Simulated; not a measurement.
Results of a calculation; reference values are marked as such.
Initial-state core-level shifts of neutral seaborgium when its valence configuration changes from [Rn] 5f14 6d4 7s2. Code: a radial shooting solver on a logarithmic mesh with Libxc functionals. Model: scalar-relativistic Kohn-Sham, BLYP, spin-unpolarised, spherical densities, point nucleus. Shifts are changes of the shell-averaged eigenvalues in eV (positive: less bound).

| valence | 3s | 4d | 5s | 6s |
|---|---|---|---|---|
| 5f13 6d4 7s2 7p1 | -11.229 | -11.031 | -10.732 | -7.522 |
| 5f13.5 6d4 7s2 7p0.5 | -5.519 | -5.426 | -5.286 | -3.719 |
| 5f13 6d5 7s2 | -7.703 | -7.511 | -7.216 | -4.012 |
| 5f13.5 6d4.5 7s2 | -3.819 | -3.729 | -3.589 | -2.018 |
| 5f12.5 6d4 7s2 7p1.5 | -17.104 | -16.785 | -16.306 | -11.379 |
| 5f13 6d4.5 7s2 7p0.5 | -9.464 | -9.269 | -8.973 | -5.769 |
| 5f14 6d6 | +1.819 | +1.813 | +1.817 | +1.888 |
| 5f11.5 6d4 7s2 7p2.5 | -29.285 | -28.679 | -27.772 | -19.194 |
| 5f13.5 6d6.5 | -1.795 | -1.713 | -1.573 | +0.056 |

Cost: 10 timed runs behind this took 0.18 to 0.2 s of wall time each (median 0.19 s), on one thread (processor not recorded).
